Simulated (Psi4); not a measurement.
AgF (SMILES [F][Ag]), singlet, geometry from GFN2-xTB (such geometries of metal compounds can be far from the true shape) (core potentials on Ag). Base run: HF/def2-SVP (Psi4 1.11).

Geometry (Å):
```xyz
2

Ag     0.0000     0.0000    -0.3168
F      0.0000     0.0000     1.6543
```
Charge 0, spin multiplicity 1.
All else is at Psi4's defaults (density fitting).
Base energy -245.42494 Eh.

Each row names what was changed in the base input (with any setting that the change needs).

```csv
change,ΔE vs base (eV),<S^2>,SCF cycles,dipole (D)
base,0.00,0.000,10,6.75
charge = -1; multiplicity = 2,[?],[?],11,-
charge = 0; multiplicity = 5,11.89,6.039,16,0.01
charge = 0; multiplicity = 3,2.72,2.014,15,2.51
charge = 1; multiplicity = 4,[?],[?],15,-
charge = 0; multiplicity = 3; reference = restricted open-shell,3.06,-,14,0.18
charge = 1; multiplicity = 2,8.80,0.762,15,-
charge = 2; multiplicity = 1,31.48,0.000,10,-
reference = unrestricted,0.00,0.000,10,6.75
```

Q: Fill in the missing entries.

A: 
- charge = -1; multiplicity = 2, ΔE vs base (eV): -0.52
- charge = -1; multiplicity = 2, <S^2>: 0.755
- charge = 1; multiplicity = 4, ΔE vs base (eV): 16.40
- charge = 1; multiplicity = 4, <S^2>: 3.795

Open shells are given as the SCF converged; they aren't shown to be the lowest states, and a large step between rows can be another state.

All states are at the same geometry, so the differences are vertical. Another spin state of an ion may lie lower. Anions depend strongly on diffuse functions, and one that lies above the neutral species isn't bound at this level. A row whose <S^2> is well above S(S+1) is a mixture of spin states.
